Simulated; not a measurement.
Cf3+, configuration [Rn] 5f9.

Method: scalar-relativistic Kohn-Sham, LDA (Slater exchange, Perdew-Wang correlation), spin-polarised, spherical densities, finite nucleus; open shells are filled with parallel spins first (spin-orbit coupling, left out, can overturn this in heavy ions); Fermi nuclear charge, rms radius 5.84 fm (estimated from 0.836 A^(1/3) + 0.57 fm); computed with a radial shooting solver on a logarithmic mesh with Libxc functionals.

Energy parts (eV):
part                       energy
total                  -895133.63
kinetic                1081639.24
electron-nucleus      -2290379.67
Hartree                 327575.27
exchange-correlation    -13968.47

Orbitals (lengths in bohr, moments of r in powers of bohr; r(90%) holds 90 % of the orbital's charge):
orbital,occ.,eigenvalue (eV),<1/r>,<r^2>,r(90%)
1s down,1,-135418.0,137.9,0.0002182,0.0231
1s up,1,-135418.0,137.9,0.0002182,0.0231
2s up,1,-25980.01,32.56,0.003231,0.0815
2s down,1,-25979.97,32.56,0.003231,0.0815
2p up,3,-21093.31,26.20,0.002993,0.0809
2p down,3,-21093.27,26.20,0.002993,0.0809
3s up,1,-6712.657,11.93,0.02072,0.198
3s down,1,-6712.000,11.93,0.02072,0.198
3p up,3,-5375.767,10.16,0.02280,0.210
3p down,3,-5375.081,10.16,0.02280,0.210
3d up,5,-4323.001,9.354,0.01909,0.198
3d down,5,-4322.441,9.354,0.01909,0.198
4s up,1,-1792.540,5.228,0.09432,0.413
4s down,1,-1792.056,5.227,0.09432,0.413
4p up,3,-1356.759,4.518,0.1121,0.453
4p down,3,-1356.309,4.518,0.1120,0.453
4d up,5,-956.3435,4.078,0.1213,0.479
4d down,5,-955.8469,4.079,0.1213,0.479
4f up,7,-546.0230,3.741,0.1159,0.485
4f down,7,-545.3330,3.742,0.1158,0.485
5s up,1,-432.5442,2.411,0.3882,0.830
5s down,1,-430.4691,2.416,0.3870,0.829
5p up,3,-293.3560,2.057,0.4992,0.947
5p down,3,-290.8000,2.062,0.4976,0.946
5d up,5,-157.6304,1.724,0.6768,1.12
5d down,5,-154.7161,1.728,0.6753,1.12
6s up,1,-86.0246,1.034,1.838,1.82
6s down,1,-83.4900,1.026,1.864,1.84
6p up,3,-52.5357,0.8137,2.830,2.28
6p down,3,-50.7013,0.8015,2.905,2.32
5f up,7,-34.3079,1.185,1.501,1.77
5f down,2,-31.5247,1.171,1.570,1.82

The highest occupied level is 5f down at -31.525 eV. The electron density at the nucleus is 1.144e+07 e/bohr^3 (large components only). For comparison, the ionisation energy in NIST's Atomic Spectra Database is 37.7 eV (semi-empirical). In exact Kohn-Sham theory the highest level is minus the ionisation energy, but local and semilocal functionals leave it too shallow, through self-interaction and a potential that decays too fast; potentials with the right tail come closer. The density falls to 0.001 e/bohr^3 at r = 3.36 bohr.

Timing: the run behind this took 0.35 s on one thread (processor not recorded).
